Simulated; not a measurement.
A geometry optimisation was started from the structure below. [hexafluorodisilane]+, multiplicity 4.

```xyz
8

F      1.9220    -0.2774    -1.2069
Si     1.1274    -0.0626     0.0998
F      1.7966     1.2355     0.7425
F      1.5864    -1.2832     1.0349
Si    -1.1285     0.0848    -0.0917
F     -1.6353     1.2664    -1.0526
F     -1.7631    -1.2357    -0.7477
F     -1.9055     0.2722     1.2216
```
Charge +1, spin multiplicity 4.

Level of theory: PBE0/def2-TZVP, unrestricted as run.

The run did not converge; its last values are not results. Cause: geometry relaxation did not converge after 150 steps: max|allowed force component| = 1.77e-2 eV/Å (threshold 4.0e-3). The quartet cation dissociated: the Si–Si bond broke early in the run, and the two SiF3 fragments, already far apart, were still moving away from each other at the last step. More steps would only separate them further.

It made 150 energy evaluations.
